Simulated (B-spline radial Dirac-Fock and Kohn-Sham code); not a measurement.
# Binding energies of Cm⁵⁵⁺

System: Cm⁵⁵⁺, [Kr] 4d5; nuclear rms radius 5.8153 fm (A = 247).

Level of theory: Dirac-Fock (average of configuration) total-energy differences with a finite nucleus, the Breit interaction including its frequency dependence, and self-energy and vacuum-polarisation corrections; a radial B-spline solver. Electron correlation is not included. Energies are counted from the vacuum level.

All terms are in eV, carry their sign (relaxation lowers the binding energy) and add up to the binding energy; ⟨r⟩ is the mean radius of the orbital in the initial state.

```
subshell  −ε (Koopmans)  relaxation    Gaunt  retardation      QED  binding energy  ⟨r⟩ (bohr)
       K       132171.6      -72.09  -620.93        60.83  -298.53        131240.9       0.013
      L1        27687.2      -29.82   -79.10         6.43   -50.88         27533.8       0.053
      L2        26817.2      -35.64  -130.75        12.02    -5.10         26657.7       0.043
      L3        22069.1      -29.08   -81.67        19.69    -6.92               ?       0.053
      M1         9286.5       -8.12   -17.48         1.54   -12.25          9250.2       0.136
      M2         8898.2       -9.27   -27.96         2.18    -1.63          8861.5       0.128
      M3         7752.0       -7.28   -17.39         4.33    -1.99          7729.6       0.146
      M4         7158.2       -9.66   -12.73         1.23     0.78          7137.8       0.126
      M5         6931.9       -8.88    -9.24         1.35     0.23          6915.4       0.131
      N1         4257.2       -1.31    -5.73         0.61    -3.94          4246.8       0.277
      N2         4074.3       -1.47    -8.85         0.77    -0.50          4064.3       0.273
      N3         3701.5       -1.14    -5.52         1.51    -0.65          3695.7       0.300
    N4,5         3395.3       -1.25    -3.21         0.55     0.12          3391.5       0.294
```

Problem. Which binding energy belongs in the row of L3?

Solution. 21971.1 eV, the sum of the terms in that row (to rounding).

For the deepest level, K (1s), the Breit terms make up -0.427 % of the binding energy, QED -0.227 % and orbital relaxation -0.055 %.

Spin-orbit splittings: 2p 4686.6 eV, 3p 1131.9 eV, 3d 222.4 eV, 4p 368.6 eV.

Going to the tabulated ground configuration of the next ion removes an electron from N4,5 (4d), computed at 3391.5 eV. NIST lists 3360 ± 5 eV as the ionisation energy of this species (theoretical), -31.52 eV from the computed value. Where a p, d or f shell is open in either ion the computed value averages over both j values and all terms, while the table refers to the lowest levels; that difference holds spin-orbit splitting (largest in heavy or highly charged ions), term energies where several electrons share open shells, and correlation, and it can reach 10 % or more.
